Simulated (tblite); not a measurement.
Species: C₅H₆GaN.
Structure used (GFN2-xTB), in Å, numbered top down from 1:
```xyz
13
C5H6GaN angstrom
C      0.1089   -1.7117    0.3514
C     -0.3811   -0.8091   -0.6665
C     -0.7707   -0.0623   -1.5237
C     -1.2606    0.8482   -2.5237
C     -2.6068    0.6605   -2.8857
N     -3.7489    0.9410   -2.9012
Ga    -2.5228    2.4502   -1.7408
H      1.1841   -1.8493    0.2413
H     -0.0972   -1.3064    1.3419
H     -0.3820   -2.6800    0.2562
H     -0.5809    0.9856   -3.3680
H     -2.9585    2.2567   -0.2809
H     -2.7067    3.7165   -2.5946
```

Level: GFN2-xTB in tblite, geometry and Hessian alike; calculated harmonic values, unscaled, isolated species. This tight-binding method is rough: wavenumbers can miss measured ones by several per cent, in bad cases by 10 to 20. Modes of hydrogen on gallium can be 10 to 20 % off. The optimisation stopped once no atom felt more than 0.01 eV/Å.

Lowest wavenumbers of the output (negative numbers stand for imaginary wavenumbers):
```
mode    cm-1
  1     -29.0
  2      47.9
  3      87.2
  4     129.1
  5     205.6
  6     237.7
  7     280.4
  8     288.2
```

Question: Is this structure a minimum?

Answer: Not by this Hessian. 1 mode is imaginary beyond 20i (29i cm⁻¹), so at this level the point lies at or near a first-order saddle. The curvature is small, so loose convergence or finite differences may be the whole cause.

Question: Which atoms move in the imaginary mode?

Answer: 29i: H10 (methyl hydrogen) 33 %, H8 (methyl hydrogen) 33 %, H9 (methyl hydrogen) 32 %. These are shares of the mass-weighted motion.

Question: What is the remedy?

Answer: Step along that mode in both directions, optimise again with tighter thresholds and repeat the frequencies. The zero-point energy of this point (51.3 kcal/mol) counts the 32 real modes alone, and thermal corrections from it aren't those of a minimum.

Run time: the GFN2-xTB harmonic vibrations run behind this (13 atoms in its input) took 0.61 s of wall time on one thread of Arm Neoverse N1, with a peak memory of 0.18 GiB. The host was shared with other jobs, which can slow a run.
